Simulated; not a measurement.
Reactions of C$_{6}$H$_{14}$S (`CCCCCCS`).

Program: an electronic-structure code. Geometries: PBE0-D4/def2-TZVP. ΔE: electronic, gas phase. CCSD(T)/CBS is the MP2 limit (def2-TZVPP, def2-QZVPP) plus CCSD(T) − MP2 in def2-TZVPP, frozen cores. This one scheme is used for every species. DFT in def2-TZVPP. One conformer a species, not always the lowest.

| reaction | ωB97M-V (kcal/mol) | CCSD/CBS(def2) (kcal/mol) | HF/CBS(def2) (kcal/mol) | B2PLYP (kcal/mol) | CCSD(T)/CBS(def2) (kcal/mol) |
| --- | --- | --- | --- | --- | --- |
| `CCCCCCS` + H₂ → `CCCCS` + ethane | -15.0 | -15.8 | -21.9 | -17.4 | -14.5 |
| `CCCCCCS` + ethane → `CCCCCCCC` + H₂S | -1.9 | -2.4 | -1.7 | -1.1 | -2.2 |
| `CCCCCCS` + H₂ → `CCS` + `CCCC` | -14.9 | -15.7 | -21.9 | -17.3 | -14.3 |
| `CCCCCCS` + ethanol → `CCCOCC` + `CCCS` | 6.4 | 7.2 | 4.3 | 5.5 | 7.3 |
| `CCCCCCS` + H₂O → `OCCCS` + propane | 10.1 | 11.5 | 5.5 | 8.5 | 12.0 |

Largest T1 diagnostic: 0.010, for `OCCCS`.

Wall-clock times of runs on species here: PBE0-D4/def2-TZVP vibrational analysis (10 runs), 0.15 s to 4.7 min each. They ran on 2 to 4 threads of Arm Neoverse V1 or Intel Xeon Platinum 8259CL (where recorded). Some shared hosts; development build.
